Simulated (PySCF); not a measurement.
Co(Cp)(CO)2 (C7H5CoO2), SMILES [O+]#[C-]->[Co+]<-[C-]#[O+].c1cc[cH-]c1 (of its parts, which are bonded in the computed structure), neutral, multiplicity 1. Atoms are numbered in the order given.

```xyz
15

Co     0.0934     0.0554     0.1085
C     -0.3954    -1.6294    -0.9874
C      0.0055    -0.6130    -1.8860
C     -0.8549     0.4999    -1.6609
C     -1.8485     0.1346    -0.6910
C     -1.5552    -1.1735    -0.2625
H      0.0747    -2.6053    -0.8734
H      0.8442    -0.6513    -2.5779
H     -0.7969     1.4601    -2.1722
H     -2.6542     0.7712    -0.3307
H     -2.0958    -1.7438     0.4909
O      1.0848     2.6919     0.6793
C      0.6946     1.6358     0.4636
O      1.4571    -1.1699     2.3228
C      0.9159    -0.6717     1.4438
```

Coordinates come from a PBE0-D3(BJ)/def2-SVP optimisation. The spin state was assumed, not searched. The isomer is the one that the SMILES or the coordinates give; other isomers of the formula were not compared.

The numbers are results of HF/def2-SVP (PySCF), not measurements.

The molecule is in vacuum.

Problem. Estimate the frontier levels, gap, dipole moment and polarisability. (Estimate from the structure and the level; the computed values follow.)

Solution. 
```yaml
highest_occupied_level: -8.09 eV
lowest_empty_level: 2.88 eV
orbital_gap: 10.97 eV
dipole_moment: 0.43 D
quadrupole, principal values (traceless, Buckingham form, about the centre of nuclear charge): -9.52, 1.23, 8.29 D·Å
mean_static_polarisability: 87.4 bohr³ (12.95 Å³)
polarisability_principal_values: 69.1, 94.9, 98.3 bohr³
```
